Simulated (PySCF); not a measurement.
PySCF input (TPSSh/def2-TZVPD):

```python
from pyscf import gto, scf, dft

mol = gto.M(
    atom='''
    Se    0.01199726   -0.00363999    1.09864205
    I     0.95519835   -1.75199806   -0.36867602
    I    -0.96289470    1.75433315   -0.33611322
    ''',
    basis='def2-tzvpd',
    ecp='def2-tzvp',
    charge=1,
    spin=1,
    verbose=4,
)

mf = dft.UKS(mol, xc='tpssh').density_fit(auxbasis='def2-universal-jkfit')
mf.grids.level = 3
mf.conv_tol = 1e-9
mf.max_cycle = 100
mf.max_memory = 1500
mf.kernel()
if not mf.converged:
    mf = mf.newton()
    mf.kernel(mf.make_rdm1())
for _ in range(2):
    mo, _, stable, _ = mf.stability(return_status=True)
    if stable:
        break
    mf.kernel(mf.make_rdm1(mo, mf.mo_occ))
mf.analyze()
```

Output:

```
ECP def2-tzvp not found for  Se
PySCF version 2.14.0

[INPUT] verbose = 4
[INPUT] num. atoms = 3
[INPUT] num. electrons = 83
[INPUT] charge = 1
[INPUT] spin (= nelec alpha-beta = 2S) = 1
[INPUT] symmetry False subgroup None
[INPUT] Mole.unit = angstrom
[INPUT] Symbol           X                Y                Z      unit          X                Y                Z       unit  Magmom
[INPUT]  1 Se     0.011997260000  -0.003639990000   1.098642050000 AA    0.022671535645  -0.006878584196   2.076132583431 Bohr   0.0
[INPUT]  2 I      0.955198350000  -1.751998060000  -0.368676020000 AA    1.805063276136  -3.310796504169  -0.696696706495 Bohr   0.0
[INPUT]  3 I     -0.962894700000   1.754333150000  -0.336113220000 AA   -1.819607269795   3.315209184746  -0.635161932646 Bohr   0.0

nuclear repulsion = 447.005528697411
number of shells = 57
number of NR pGTOs = 320
number of NR cGTOs = 175
basis = def2-tzvpd
ecp = def2-tzvp

******** <class 'pyscf.df.df_jk.DFUKS'> ********
method = DFUKS
initial guess = minao
damping factor = 0
level_shift factor = 0
DIIS = <class 'pyscf.scf.diis.CDIIS'>
diis_start_cycle = 1
diis_space = 8
diis_damp = 0
SCF conv_tol = 1e-09
SCF conv_tol_grad = None
SCF max_cycles = 100
direct_scf = False
number electrons alpha = 42  beta = 41
XC library pyscf.dft.libxc version 7.1.2
    S. Lehtola, C. Steigemann, M. J. T. Oliveira, and M. A. L. Marques,  SoftwareX 7, 1–5 (2018)
XC functionals = tpssh
    V. N. Staroverov, G. E. Scuseria, J. Tao, and J. P. Perdew,  J. Chem. Phys. 119, 12129 (2003)
radial grids:
    Treutler-Ahlrichs [JCP 102, 346 (1995); DOI:10.1063/1.469408] (M4) radial grids

becke partition: Becke, JCP 88, 2547 (1988); DOI:10.1063/1.454033
pruning grids: <function nwchem_prune>
grids dens level: 3
symmetrized grids: False
atomic radii adjust function: <function treutler_atomic_radii_adjust>
small_rho_cutoff = 0
Set gradient conv threshold to 3.16228e-05
tot grids = 64344
******** <class 'pyscf.df.df.DF'> ********
auxbasis = def2-universal-jkfit
init E= -2911.54634260282
  alpha nocc = 42  HOMO = -0.884899793110204  LUMO = -0.873797574696174
  beta  nocc = 41  HOMO = -1.16164452039414  LUMO = -0.8848997931102

WARN: HOMO -0.884899793110204 >= LUMO -0.8848997931102

cycle= 1 E= -2991.91546939607  delta_E= -80.4  |g|= 3.67  |ddm|= 19.5
[...]
  beta  nocc = 41  HOMO = -0.463017578235825  LUMO = -0.390480078367371
  HOMO = -0.442135696177  LUMO = -0.390480078367  gap/eV = 1.40562
Extra cycle  E= -2996.45178313015  delta_E= -3.91e-11  |g|= 7.11e-06  |ddm|= 1.8e-05
converged SCF energy = -2996.45178313015  <S^2> = 0.7528036  2S+1 = 2.0028016
uhf_internal: lowest eigs of H = [0.09606276 0.11444251 0.12956755]
<class 'pyscf.df.df_jk.DFUKS'> wavefunction is stable in the internal stability analysis
**** SCF Summaries ****
Total Energy =                       -2996.451783130152762
Nuclear Repulsion Energy =             447.005528697411023
One-electron Energy =                -5252.136911161881471
Two-electron Energy =                 1808.679599334317345
Two-electron Coulomb Energy =         1939.737913759129924
DFT Exchange-Correlation Energy =     -131.058314424812636
HOMO-LUMO gap [eV] =                     1.405620956323027
**** MO energy ****
                             alpha | beta                alpha | beta
MO #1   energy= -453.899483906095  | -453.898267421227  occ= 1 | 1
MO #2   energy= -58.1491659038647  | -58.1487622434765  occ= 1 | 1
MO #3   energy= -52.1726182243675  | -52.1722020838966  occ= 1 | 1
MO #4   energy= -52.1716754309503  | -52.1712730300834  occ= 1 | 1
MO #5   energy= -52.1711001737817  | -52.1687698382735  occ= 1 | 1
MO #6   energy= -8.03458202089936  | -8.03281678124529  occ= 1 | 1
MO #7   energy= -6.99571301920921  | -6.99475720887973  occ= 1 | 1
MO #8   energy= -6.9957110406941   | -6.99475512793277  occ= 1 | 1
MO #9   energy= -5.9706978680562   | -5.96987987953173  occ= 1 | 1
MO #10  energy= -5.96752648848997  | -5.96673036570663  occ= 1 | 1
MO #11  energy= -5.96470267987335  | -5.96003064764616  occ= 1 | 1
MO #12  energy= -5.03374296374039  | -5.03346754173094  occ= 1 | 1
MO #13  energy= -5.03374202736379  | -5.0334665887776   occ= 1 | 1
MO #14  energy= -5.02297103019434  | -5.0207969652504   occ= 1 | 1
MO #15  energy= -5.02296972810199  | -5.02079564135569  occ= 1 | 1
MO #16  energy= -5.01902526674607  | -5.01869644338374  occ= 1 | 1
MO #17  energy= -5.0190235277568   | -5.01869470099629  occ= 1 | 1
MO #18  energy= -2.33288756590617  | -2.33216577905409  occ= 1 | 1
MO #19  energy= -2.33269503029992  | -2.33215446466433  occ= 1 | 1
MO #20  energy= -2.32995460642499  | -2.32664847557993  occ= 1 | 1
MO #21  energy= -2.32751450654909  | -2.32420784433057  occ= 1 | 1
MO #22  energy= -2.32716943049962  | -2.32310769329064  occ= 1 | 1
MO #23  energy= -2.10687134533072  | -2.10602023335965  occ= 1 | 1
MO #24  energy= -2.10681408780249  | -2.10596563792423  occ= 1 | 1
MO #25  energy= -2.10416871753675  | -2.10247099532682  occ= 1 | 1
MO #26  energy= -2.10416209713179  | -2.10246853921722  occ= 1 | 1
MO #27  energy= -2.10099569905637  | -2.10082298674481  occ= 1 | 1
MO #28  energy= -2.10098204866296  | -2.10080911462753  occ= 1 | 1
MO #29  energy= -2.09192274903927  | -2.09011011495566  occ= 1 | 1
MO #30  energy= -2.09191925846704  | -2.09010471381553  occ= 1 | 1
MO #31  energy= -2.09167314988439  | -2.09002574297372  occ= 1 | 1
MO #32  energy= -2.09167065989967  | -2.09002420108877  occ= 1 | 1
MO #33  energy= -0.980708649190122 | -0.969020946189047 occ= 1 | 1
MO #34  energy= -0.900554946983479 | -0.893513443904106 occ= 1 | 1
MO #35  energy= -0.831429313547695 | -0.815810058870022 occ= 1 | 1
MO #36  energy= -0.59903513365275  | -0.594773419296929 occ= 1 | 1
MO #37  energy= -0.565001188011855 | -0.559152010836313 occ= 1 | 1
MO #38  energy= -0.548261582315495 | -0.519129838548539 occ= 1 | 1
MO #39  energy= -0.483746835363254 | -0.472796308449827 occ= 1 | 1
MO #40  energy= -0.476330545019361 | -0.463689410025991 occ= 1 | 1
MO #41  energy= -0.466083468088663 | -0.463017578235825 occ= 1 | 1
MO #42  energy= -0.442135696177134 | -0.390480078367371 occ= 1 | 0
MO #43  energy= -0.335581093406067 | -0.329140257386623 occ= 0 | 0
MO #44  energy= -0.304045011285475 | -0.298064561803821 occ= 0 | 0
MO #45  energy= -0.149988980628412 | -0.145799304013901 occ= 0 | 0
MO #46  energy= -0.113743369747995 | -0.111819979317788 occ= 0 | 0
MO #47  energy= -0.110708193370996 | -0.106064190299488 occ= 0 | 0
MO #48  energy= -0.108415697059312 | -0.104548390027532 occ= 0 | 0
MO #49  energy= -0.106589829688596 | -0.102873065684314 occ= 0 | 0
MO #50  energy= -0.098857472938941 | -0.093527284982394 occ= 0 | 0
MO #51  energy= -0.0965229438951354 | -0.0912433588346654 occ= 0 | 0
MO #52  energy= -0.0915438153934673 | -0.0905034121064008 occ= 0 | 0
MO #53  energy= -0.0835068003259288 | -0.0819336838435038 occ= 0 | 0
MO #54  energy= -0.0728307625728936 | -0.0701851607136125 occ= 0 | 0
MO #55  energy= -0.0681351328231593 | -0.0667342786342516 occ= 0 | 0
MO #56  energy= -0.0648130921166641 | -0.063343255894302 occ= 0 | 0
MO #57  energy= -0.0634242603956266 | -0.0572511511590074 occ= 0 | 0
MO #58  energy= -0.0511105289369253 | -0.0498374838896387 occ= 0 | 0
MO #59  energy= -0.0499145885616561 | -0.0455502471895923 occ= 0 | 0
MO #60  energy= -0.0318274226373867 | -0.0253549764030761 occ= 0 | 0
MO #61  energy= -0.0199916908601928 | -0.0143769120500721 occ= 0 | 0
MO #62  energy= -0.00720215214161893 | 0.00132390348923178 occ= 0 | 0
MO #63  energy= 0.0035772301922983 | 0.00457604501624972 occ= 0 | 0
MO #64  energy= 0.0143728012923688 | 0.0151790607123158 occ= 0 | 0
MO #65  energy= 0.0208800854965157 | 0.0237983748391501 occ= 0 | 0
MO #66  energy= 0.0274545081727702 | 0.0295946044370932 occ= 0 | 0
MO #67  energy= 0.0328885594009721 | 0.0336546221622304 occ= 0 | 0
MO #68  energy= 0.0343312013962795 | 0.0396810897332513 occ= 0 | 0
MO #69  energy= 0.0423794726229549 | 0.0437900961261686 occ= 0 | 0
MO #70  energy= 0.0527716480277624 | 0.0581346109505367 occ= 0 | 0
MO #71  energy= 0.0713265777007038 | 0.0725734705241487 occ= 0 | 0
MO #72  energy= 0.0919195870372058 | 0.0965666369528452 occ= 0 | 0
MO #73  energy= 0.104772029925445  | 0.106047085437234  occ= 0 | 0
MO #74  energy= 0.111236633127277  | 0.113768576867368  occ= 0 | 0
MO #75  energy= 0.117777496591309  | 0.122071250177263  occ= 0 | 0
MO #76  energy= 0.14470240938927   | 0.152343641012837  occ= 0 | 0
MO #77  energy= 0.152267311499293  | 0.153627660688122  occ= 0 | 0
MO #78  energy= 0.152295460540264  | 0.159435154634116  occ= 0 | 0
MO #79  energy= 0.154008810307512  | 0.160033283654318  occ= 0 | 0
MO #80  energy= 0.172269515711787  | 0.175985192000346  occ= 0 | 0
MO #81  energy= 0.178514482029873  | 0.184432210736396  occ= 0 | 0
MO #82  energy= 0.180634678960173  | 0.184984649915808  occ= 0 | 0
MO #83  energy= 0.186579710354875  | 0.191281547807602  occ= 0 | 0
MO #84  energy= 0.190476017250409  | 0.195888320803551  occ= 0 | 0
MO #85  energy= 0.213414268795033  | 0.215192667887098  occ= 0 | 0
MO #86  energy= 0.214398069994803  | 0.225936969363402  occ= 0 | 0
MO #87  energy= 0.234909708678056  | 0.238410622048278  occ= 0 | 0
MO #88  energy= 0.256200491469686  | 0.25975272628057   occ= 0 | 0
MO #89  energy= 0.265661058422048  | 0.277961087955398  occ= 0 | 0
MO #90  energy= 0.274743545586681  | 0.284617159031662  occ= 0 | 0
MO #91  energy= 0.283723595322634  | 0.295005664863764  occ= 0 | 0
MO #92  energy= 0.290379946461664  | 0.296784166090882  occ= 0 | 0
MO #93  energy= 0.301546830843447  | 0.304099991207236  occ= 0 | 0
MO #94  energy= 0.321536755519348  | 0.324892317109959  occ= 0 | 0
MO #95  energy= 0.358656652455825  | 0.361956316588706  occ= 0 | 0
MO #96  energy= 0.446761009369742  | 0.451223915748013  occ= 0 | 0
MO #97  energy= 0.539353253651346  | 0.54329539654288   occ= 0 | 0
MO #98  energy= 0.592220255747799  | 0.593699864881638  occ= 0 | 0
MO #99  energy= 0.5951260499065    | 0.601669170987219  occ= 0 | 0
MO #100 energy= 0.612402982240706  | 0.618335405999538  occ= 0 | 0
MO #101 energy= 0.61954770708046   | 0.627429514101222  occ= 0 | 0
MO #102 energy= 0.623651030444716  | 0.629543157697917  occ= 0 | 0
MO #103 energy= 0.629411007736406  | 0.639811979346066  occ= 0 | 0
MO #104 energy= 0.633748456135785  | 0.642555869138082  occ= 0 | 0
[...]
```
